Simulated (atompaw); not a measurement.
## Pseudopotential generation for Fm (Z = 100): PAW (atompaw), PBEsol, scalar-relativistic.

Fm (Z = 100), PAW, made with atompaw 4.2.0.5 (PBEsol, scalar-relativistic). Core [Rn] 5f11, reference 6d1 7s1.5 7p0 (charge +0.5). Waves: 7s (bound): rc 2.80 bohr; 7s channel at 4.45 Ry: rc 3.00 bohr; 7p (bound, empty): rc 3.00 bohr; 7p channel at 4.25 Ry: rc 3.00 bohr; 6d (bound): rc 3.00 bohr; 6d channel at 2.35 Ry: rc 3.00 bohr. Local part: troulliermartins scheme with l = 3 at 0 Ry, radius 1.95 bohr. Core correction: smooth core density matched at 2.50 bohr. Augmentation charge: sinc compensation charge, radius 2.90 bohr; PAW radius 3.00 bohr; waves and projectors: custom polynom2 7 10 vanderbiltortho.

All-electron outer shells of the reference configuration (PBEsol, scalar-relativistic, ld1.x):

```
shell  level (eV)  outermost node (bohr)  outermost maximum (bohr)
   5f      -12.91                   0.37                      0.82
   7s       -7.61                   1.48                      2.99
   6d       -4.48                   0.90                      2.13
   7p       -3.20                   1.93                      4.29
```

Question: Does the generator finish with these settings?

Answer: No. atompaw 4.2.0.5 stopped with "atompaw: The overlap operator has at least one negative eigenvalue!": the overlap operator built from these waves and projectors is not positive definite.

Run time: the atompaw run behind this lasted 22 s of wall time on one thread of AMD EPYC 7R43. Command: `atompaw < Fm.input > Fm.log`. The host was shared, so the time is rough.
